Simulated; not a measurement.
Reactions of CH4AlClSe, SMILES `Cl[CH2][AlH][SeH]`.

Program: an electronic-structure code. Geometries: PBE0-D4/def2-TZVP. ΔE: electronic, gas phase. CCSD(T)/CBS is the MP2 limit (def2-TZVPP, def2-QZVPP) plus CCSD(T) − MP2 in def2-TZVPP, frozen cores. This one scheme is used for every species, atoms too. No spin–orbit coupling; open shells (•) take unrestricted orbitals. Spin–orbit coupling would lower the free atoms: a little for Al, C, Cl; clearly for Se. Elements past krypton have def2 core potentials. Bonds to Se, Sn are less sure, by a few kJ/mol each and by 10 to 20 or more in all where they break to atoms, as the def2 sets lack core-valence functions. Scalar relativity is left out up to krypton. Each species was taken in one conformer, which may not be the lowest. Close contacts that the SMILES don't draw, and that count in the energies: Cl···Al 2.46 Å in `C[SiH2][AlH][CH2]Cl`.

```
                                                                             reaction  MP2/CBS(def2) (eV)
                     `Cl[CH2][AlH][SeH]` + `N[SiH3]` → `[SiH3][NH][AlH][SeH]` + `CCl`               -1.16
                                     `Cl[CH2][AlH][SeH]` + H₂ → `[AlH2][SeH]` + `CCl`               -0.15
      `Cl[CH2][AlH][SeH]` + `[BH2][AlH][OH]` → `[OH][AlH][BH][SeH]` + `[AlH2][CH2]Cl`                0.25
                                    `Cl[CH2][AlH][SeH]` → Al• + C• + Cl• + 4 H• + Se•               25.43
                                `Cl[CH2][AlH][SeH]` + NH₃ → `[NH2][AlH][SeH]` + `CCl`               -1.00
                                    `Cl[CH2][AlH][SeH]` + H₂ → `[AlH2][CH2]Cl` + H₂Se                1.35
                       `Cl[CH2][AlH][SeH]` + `C[SiH3]` → `C[SiH2][AlH][CH2]Cl` + H₂Se                1.31
                                 `Cl[CH2][AlH][SeH]` + CH₄ → `C[CH2][AlH][SeH]` + HCl               -0.10
`Cl[CH2][AlH][SeH]` + `[F][SnH]([F])[F]` → `[F][Sn]([F])([F])[SeH]` + `[AlH2][CH2]Cl`                0.62
                `Cl[CH2][AlH][SeH]` + `F[SiH2]F` → `F[SiH](F)[SeH]` + `[AlH2][CH2]Cl`                0.81
```

Give the CCSD(T)/CBS values in the same order. (Estimate.)

Computed: -1.14, -0.22, 0.23, 25.10, -0.99, 1.24, 1.19, -0.11, 0.61, 0.78 eV.

Largest T1 diagnostic: 0.018, for Al•.

Wall-clock times of runs on species here (2 to 13 atoms): PBE0-D4/def2-TZVPP single point (21 runs), 0.05 to 4.6 s each; CCSD(T)/def2-QZVPP single point (8 runs), 0.15 to 49 s each; PBE0-D4/def2-TZVP relaxation (21 runs), 0.15 s to 2.4 min each; MP2/def2-QZVPP single point (12 runs), 6 to 32 s each; CCSD(T)/def2-TZVPP single point (21 runs), 0.1 s to 4.3 min each; PBE0-D4/def2-TZVP vibrational analysis (19 runs), 0.15 s to 3.6 min each. They ran on 2 to 4 threads of various AMD EPYC, Arm Neoverse and Intel Xeon processors (where recorded). Some hosts were shared, so the times are rough. The program was a development build.
